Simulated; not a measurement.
Consider the substitution at a C–Sn bond: `[CH3][SnH]([SiH3])[Cl]` + `N[Si](N)(F)F` → `CN[Si](N)(F)F` + `[SiH3][SnH2][Cl]`.

Calculated with an electronic-structure code (gas phase, PBE0-D4/def2-TZVP geometries, no zero-point term in ΔE). CBS: MP2 limit from def2 TZ/QZ plus the TZ coupled-cluster correction, frozen cores. def2 core potentials past Kr. For Sn outer-core shells are correlated without core-valence functions, which leaves a few kJ/mol of doubt a bond. One conformer a species, not always the lowest.

```tsv
level	ΔE (eV)
HF/def2-TZVPP	0.65
MP2/CBS(def2)	0.91
```

**Question.** What does CCSD(T)/CBS give? (An estimate is asked.)

**Answer.** Computed: +0.83 eV. The listed levels differ from it by -0.18, 0.08 eV.

Largest T1 diagnostic among the species: 0.012.

In def2-TZVPP, CCSD(T) changes the Hartree–Fock value by +0.13 eV (the triples alone add +0.02 eV) and MP2 changes it by +0.21 eV.

CCSD(T)/CBS has its own doubt, a few kJ/mol and more with outer-core shells, so smaller differences from it don't rank the levels.

Wall times of runs on species here (8 to 12 atoms): PBE0-D4/def2-TZVPP single point (4 runs), 4 to 12 s each; CCSD(T)/def2-TZVPP single point (4 runs), 80 s to 7.1 min each. They ran on 2 to 4 threads of AMD EPYC or Arm Neoverse V1 (where recorded). Some hosts were shared, so the times are rough. The program was a development build.
